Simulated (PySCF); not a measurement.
C₂H₈InP. Atoms are numbered in the order given.

```xyz
12

In    -0.2212     0.0489    -0.1713
C     -1.8170    -1.4453    -0.3040
H     -1.7207    -1.9873    -1.2670
H     -2.8090    -0.9522    -0.2835
H     -1.7494    -2.1768     0.5234
C     -0.2660     1.9639    -1.2339
H      0.6909     2.1212    -1.7697
H     -0.3834     2.7831    -0.4956
H     -1.1039     2.0071    -1.9559
P      1.7241    -0.3756     1.4257
H      2.7001     0.0859     0.4694
H      1.8485    -1.7526     1.0149
```

The structure is a stationary point at PBE-D3(BJ)/def2-SVP. The structure was generated by enumeration; whether it is a known compound was not checked. The def2 effective core potentials stand for the cores of In; spin–orbit coupling is left out. The values are those of a single conformer.

Level of theory: PBE-D3(BJ)/def2-SVP in PySCF.

Frequencies are harmonic and unscaled.

A small imaginary wavenumber (i) marks a very flat motion, where grid noise or a shallow saddle decides the sign.

Computed harmonic wavenumbers and intensities:
```json
[
 {"mode": "1", "ν (cm⁻¹)": "17i", "IR (km/mol)": "0.0", "moving atoms (share of kinetic energy)": "H 98 %"},
 {"mode": "2", "ν (cm⁻¹)": "18", "IR (km/mol)": "0.1", "moving atoms (share of kinetic energy)": "H 98 %"},
 {"mode": "3", "ν (cm⁻¹)": "81", "IR (km/mol)": "5.1", "moving atoms (share of kinetic energy)": "P 33 %, C 32 %, H 21 %, In 14 %"},
 {"mode": "4", "ν (cm⁻¹)": "102", "IR (km/mol)": "1.7", "moving atoms (share of kinetic energy)": "C 39 %, In 27 %, H 25 %, P 8 %"},
 {"mode": "5", "ν (cm⁻¹)": "107", "IR (km/mol)": "5.6", "moving atoms (share of kinetic energy)": "C 55 %, H 32 %, In 11 %"},
 {"mode": "6", "ν (cm⁻¹)": "109", "IR (km/mol)": "1.7", "moving atoms (share of kinetic energy)": "H 93 %"},
 {"mode": "7", "ν (cm⁻¹)": "276", "IR (km/mol)": "13.8", "moving atoms (share of kinetic energy)": "P 75 %, In 18 %"},
 {"mode": "8", "ν (cm⁻¹)": "453", "IR (km/mol)": "21.3", "moving atoms (share of kinetic energy)": "C 74 %, H 20 %"},
 {"mode": "9", "ν (cm⁻¹)": "482", "IR (km/mol)": "37.1", "moving atoms (share of kinetic energy)": "C 65 %, H 19 %, In 16 %"},
 {"mode": "10", "ν (cm⁻¹)": "493", "IR (km/mol)": "3.8", "moving atoms (share of kinetic energy)": "H 90 %"},
 {"mode": "11", "ν (cm⁻¹)": "564", "IR (km/mol)": "0.4", "moving atoms (share of kinetic energy)": "H 96 %"},
 {"mode": "12", "ν (cm⁻¹)": "604", "IR (km/mol)": "0.3", "moving atoms (share of kinetic energy)": "H 87 %, C 13 %"},
 {"mode": "13", "ν (cm⁻¹)": "667", "IR (km/mol)": "17.4", "moving atoms (share of kinetic energy)": "H 86 %, C 13 %"},
 {"mode": "14", "ν (cm⁻¹)": "673", "IR (km/mol)": "36.4", "moving atoms (share of kinetic energy)": "H 82 %, C 16 %"},
 {"mode": "15", "ν (cm⁻¹)": "711", "IR (km/mol)": "104.0", "moving atoms (share of kinetic energy)": "H 81 %, C 18 %"},
 {"mode": "16", "ν (cm⁻¹)": "1048", "IR (km/mol)": "22.5", "moving atoms (share of kinetic energy)": "H 97 %"},
 {"mode": "17", "ν (cm⁻¹)": "1121", "IR (km/mol)": "0.3", "moving atoms (share of kinetic energy)": "H 82 %, C 18 %"},
 {"mode": "18", "ν (cm⁻¹)": "1127", "IR (km/mol)": "0.9", "moving atoms (share of kinetic energy)": "H 84 %, C 16 %"},
 {"mode": "19", "ν (cm⁻¹)": "1377", "IR (km/mol)": "0.5", "moving atoms (share of kinetic energy)": "H 95 %"},
 {"mode": "20", "ν (cm⁻¹)": "1378", "IR (km/mol)": "0.8", "moving atoms (share of kinetic energy)": "H 95 %"},
 {"mode": "21", "ν (cm⁻¹)": "1380", "IR (km/mol)": "0.7", "moving atoms (share of kinetic energy)": "H 95 %"},
 {"mode": "22", "ν (cm⁻¹)": "1381", "IR (km/mol)": "4.0", "moving atoms (share of kinetic energy)": "H 95 %"},
 {"mode": "23", "ν (cm⁻¹)": "2305", "IR (km/mol)": "40.3", "moving atoms (share of kinetic energy)": "H 97 %"},
 {"mode": "24", "ν (cm⁻¹)": "2326", "IR (km/mol)": "52.8", "moving atoms (share of kinetic energy)": "H 97 %"},
 {"mode": "25", "ν (cm⁻¹)": "2978", "IR (km/mol)": "9.8", "moving atoms (share of kinetic energy)": "H 98 %"},
 {"mode": "26", "ν (cm⁻¹)": "2979", "IR (km/mol)": "5.4", "moving atoms (share of kinetic energy)": "H 98 %"},
 {"mode": "27", "ν (cm⁻¹)": "3081", "IR (km/mol)": "4.4", "moving atoms (share of kinetic energy)": "H 91 %, C 9 %"},
 {"mode": "28", "ν (cm⁻¹)": "3083", "IR (km/mol)": "4.8", "moving atoms (share of kinetic energy)": "H 91 %, C 9 %"},
 {"mode": "29", "ν (cm⁻¹)": "3099", "IR (km/mol)": "4.8", "moving atoms (share of kinetic energy)": "H 90 %, C 10 %"},
 {"mode": "30", "ν (cm⁻¹)": "3103", "IR (km/mol)": "3.4", "moving atoms (share of kinetic energy)": "H 90 %, C 10 %"}
]
```
